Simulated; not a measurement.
A set of 12 reactions (hydrolysis), with CCSD(T)/CBS values in kJ/mol:

| reaction | ΔE |
| --- | --- |
| `C=C[SiH](O)O[SiH2]O` + H₂O → `O[SiH2]O[SiH](O)O` + `C=C` | -111.1 |
| `[CH3][V](=[O])([F])[Cl]` + H₂O → `[CH3][V](=[O])([OH])[F]` + HCl | 32.5 |
| `CO[SiH](O)[GeH2][OH]` + H₂O → `CO[SiH](O)O` + `[OH][GeH3]` | -106.1 |
| `C#C[SiH2]C(=O)O` + H₂O → `C#C[SiH2]O` + `O=CO` | -105.3 |
| `[CH3][Sn][NH2]` + H₂O → `[CH3][Sn][OH]` + NH₃ | -18.6 |
| `C[SiH2]C=C(F)F` + H₂O → `OC=C(F)F` + `C[SiH3]` | 119.1 |
| `O[SiH](O)N[SiH2]Cl` + H₂O → `O[SiH2]N[SiH](O)O` + HCl | 0.7 |
| `C[CH](C)[AlH][SH]` + H₂O → `[OH][AlH][SH]` + `CCC` | -154.3 |
| `N[Si@H](Cl)[Si@@H](N)F` + H₂O → `N[Si@H](Cl)[Si@@H](N)O` + H–F | 43.6 |
| `[CH3][Y]([CH3])[CH3]` + H₂O → `[CH3][Y]([CH3])[OH]` + CH₄ | -205.9 |
| `[SiH3]O[Si]Br` + H₂O → `O[Si]O[SiH3]` + HBr | -1.7 |
| `COB(N)N` + H₂O → `COB(N)O` + NH₃ | -36.1 |

Computed with an electronic-structure code on PBE0-D4/def2-TZVP structures; ΔE is electronic, products minus reactants. CBS: MP2 limit from def2 TZ/QZ plus the TZ coupled-cluster correction, frozen cores. This one scheme is used for every species. DFT in def2-TZVPP. B3LYP here is the variant with VWN-RPA as its local correlation; programs differ in this. Elements past krypton have def2 core potentials. For Br, Ge, Sn, V, Y outer-core shells are correlated without core-valence functions, which leaves a few kJ/mol of doubt a bond. Scalar relativity is left out up to krypton. Each species was taken in one conformer, which may not be the lowest.

(1) Give the mean, mean absolute and largest difference (level minus CCSD(T)/CBS, kJ/mol) for: PBE0-D4, B3LYP-D4, PBE, r2SCAN, PBE0, B3LYP, HF/def2-TZVPP, CCSD/def2-TZVPP, CCSD(T)/def2-TZVPP, HF/def2-QZVPP, SCS-MP2/def2-QZVPP, HF/CBS(def2), MP2/CBS(def2), CCSD/CBS(def2). (Estimate.)

The largest T1 diagnostic in the set is 0.031, for `[CH3][V](=[O])([OH])[F]` (customary mark 0.02).

CCSD(T)/CBS is a level of theory with its own doubt, and the functionals carry their triple-zeta basis error, so these figures describe this set and don't rank the functionals.

Answers

(1) Computed: 
```tsv
level	mean	mean absolute	largest
PBE0-D4	1.8	4.3	-11.0
B3LYP-D4	-3.3	3.7	-13.7
PBE	-0.1	5.6	-19.7
r2SCAN	-4.2	4.5	-10.3
PBE0	-1.0	2.8	-15.4
B3LYP	-8.1	9.0	-21.3
HF/def2-TZVPP	-14.5	16.0	-36.3
CCSD/def2-TZVPP	-5.3	5.3	-9.9
CCSD(T)/def2-TZVPP	-3.5	3.6	-7.9
HF/def2-QZVPP	-14.7	16.5	-38.6
SCS-MP2/def2-QZVPP	-3.0	4.9	-10.8
HF/CBS(def2)	-14.8	16.6	-38.9
MP2/CBS(def2)	2.3	4.4	16.7
CCSD/CBS(def2)	-1.7	2.1	-4.3
```

Wall times of runs on species here (2 to 15 atoms): PBE0-D4/def2-TZVPP single point (35 runs), 0.15 to 16 s each on 2 to 4 threads, plus one NVIDIA H100 GPU for 7 of the runs; CCSD(T)/def2-QZVPP single point (11 runs), 0.75 s to 8 min each on 2 to 4 threads, plus one NVIDIA H100 GPU for 3 of the runs; MP2/def2-QZVPP single point (23 runs), 3.7 to 48 s each on 2 to 4 threads, plus one NVIDIA H100 GPU for 7 of the runs; PBE0-D4/def2-TZVP vibrational analysis (27 runs), 0.8 s to 4.6 min each on 2 to 4 threads. They ran on various AMD EPYC, Arm Neoverse and Intel Xeon processors (where recorded). Some hosts and some GPUs were shared with other jobs. The program was a development build.
